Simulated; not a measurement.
Values are calculated unless marked as measured or tabulated.
The americium ion Am37+, 58 electrons, occupied as [Kr] 4d10 4f12.

Level of theory: non-relativistic Kohn-Sham, TPSS, spin-polarised, spherical densities, point nucleus; open shells are filled with parallel spins first (spin-orbit coupling, left out, can overturn this in heavy ions); meta-GGA in the generalised Kohn-Sham scheme; relativity is left out, which matters for an element this heavy (a radial shooting solver on a logarithmic mesh with Libxc functionals).

Energy parts (hartree):
| part | energy |
|---|---|
| total | -27006.4163 |
| kinetic | 27002.7428 |
| electron-nucleus | -61282.1311 |
| Hartree | 7681.8193 |
| exchange-correlation | -408.8473 |

Orbitals (lengths in bohr, moments of r in powers of bohr; r(90%) holds 90 % of the orbital's charge):
orbital  occ.  eigenvalue (hartree)      <r>       <r^4>      <r^2>  r(90%)
1s down     1             -3994.731  0.01591   2.877e-07  0.0003381  0.0283
1s up       1             -3994.731  0.01591   2.877e-07  0.0003381  0.0283
2s up       1             -735.0108  0.06649  0.00004472   0.005176   0.102
2s down     1             -735.0062  0.06648  0.00004472   0.005176   0.102
2p up       3             -713.3005  0.05605  0.00002767   0.003798  0.0903
2p down     3             -713.2977  0.05605  0.00002767   0.003798  0.0903
3s up       1             -220.2955   0.1647    0.001407    0.03087   0.239
3s down     1             -220.1682   0.1646    0.001405    0.03085   0.239
3p up       3             -209.6668   0.1560    0.001215    0.02811   0.232
3p down     3             -209.5521   0.1560    0.001213    0.02809   0.232
3d up       5             -189.9334   0.1350   0.0007678    0.02118   0.207
3d down     5             -189.8511   0.1349   0.0007664    0.02116   0.207
4s up       1             -87.28945   0.3421     0.02407     0.1313   0.484
4s down     1             -87.16442   0.3423     0.02411     0.1314   0.485
4p up       3             -82.29243   0.3398     0.02416     0.1304   0.486
4p down     3             -82.16449   0.3400     0.02422     0.1305   0.486
4d up       5             -73.04383   0.3318     0.02351     0.1258   0.485
4d down     5             -72.90625   0.3320     0.02358     0.1260   0.486
4f up       7             -60.39495   0.3094     0.01974     0.1098   0.468
4f down     5             -60.22994   0.3098     0.01986     0.1101   0.469

The highest occupied level is 4f down at -1638.9 eV. The spin density at the nucleus is -3.705 e/bohr^3 (1s 0.006, 2s -0.860, 3s -6.974, 4s 4.122). For comparison, the ionisation energy in NIST's Atomic Spectra Database is 1570 eV (theoretical). In exact Kohn-Sham theory the highest level is minus the ionisation energy; the functional's error, spin-orbit coupling or QED terms that a run lacks, the filling of open shells and the uncertainty of a tabulated value can all part the two. The density falls to 0.001 e/bohr^3 at r = 1.02 bohr. Virial ratio -V/T = 2.00014. Spin moment in Bohr magnetons: 2. Summed over all electrons, <r^2> = 4.099 bohr^2, which gives a Langevin (diamagnetic) susceptibility term of -3.25 x 10^-6 cm^3/mol.

Time and hardware: the run behind this needed 0.19 s (wall time) on one thread (processor not recorded).
